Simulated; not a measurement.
**What each rung costs, and what it gives**

The pair of H$_{2}$ (SMILES [H][H], atoms 1–2) and CHF$_{3}$ (SMILES FC(F)F, atoms 3–7), both closed shells, in one local arrangement (a lower one may exist), relaxed at PBE0-D4/def2-TZVP:

```xyz
7
angstrom
H 0.3262 -0.0468 -3.1414
H 0.2287 -0.0336 -2.4015
F 1.0007 -0.3498 0.5164
C -0.1246 -0.0253 1.1502
F 0.0435 1.1606 1.7305
F -1.1005 0.0787 0.2498
H -0.3740 -0.7837 1.8961
```

Interaction energies are counterpoise-corrected; the time is that of the whole pair.

Computed with an electronic-structure code (basis: as named in each row); correlated methods freeze the cores. B3LYP uses VWN-RPA correlation. Extrapolation: Hartree–Fock as exp(−7.88 √X), correlation as X^−2.97.

Times are rough, for one single point on 4 threads of a shared host (Arm Neoverse V1).

The estimate by CCSD(T) at an estimated basis limit (MP2 extrapolated from triple and quadruple zeta, plus CCSD(T) − MP2 in triple zeta) is -1.1 kJ/mol.

```tsv
method	basis	time (s)	interaction energy (kJ/mol)	method less estimate
HF	STO-3G	under 1	0.3	1.4
PBE-D4	STO-3G	under 1	-1.3	-0.1
SPW92	def2-SVP	under 1	-1.9	-0.8
B3LYP-D4	6-31G	under 1	-1.0	0.1
PBE-D4	def2-SVP	under 1	-1.8	-0.7
PBE0-D4	def2-SVP	under 1	-1.3	-0.2
PBE-D4	def2-TZVPPD	1	-1.7	-0.6
revPBE-D4	def2-TZVPPD	1	-1.3	-0.2
CCSD(T)	def2-SVP	1	0.0	1.2
BLYP-D4	def2-TZVPPD	1	-0.4	0.8
wB97M-V	def2-SVP	2	-0.7	0.4
PBE0-D4	def2-TZVPPD	2	-1.4	-0.2
HSE06-D4	def2-TZVPPD	2	-1.4	-0.3
B3LYP-D4	def2-TZVPPD	2	-0.7	0.4
r2SCAN-D4	def2-TZVPPD	2	-0.8	0.4
B2PLYP	def2-TZVPPD	3	-0.1	1.0
wB97X-V	def2-TZVPPD	4	-1.2	-0.1
wB97M-V	def2-TZVPPD	5	-1.0	0.1
B97M-V	def2-TZVPPD	5	-1.1	0.0
MP2	def2-QZVPPD	8	-0.9	0.2
CCSD(T)	def2-TZVPPD	65	-1.0	0.1
```

The T1 diagnostic stays at or below 0.013.
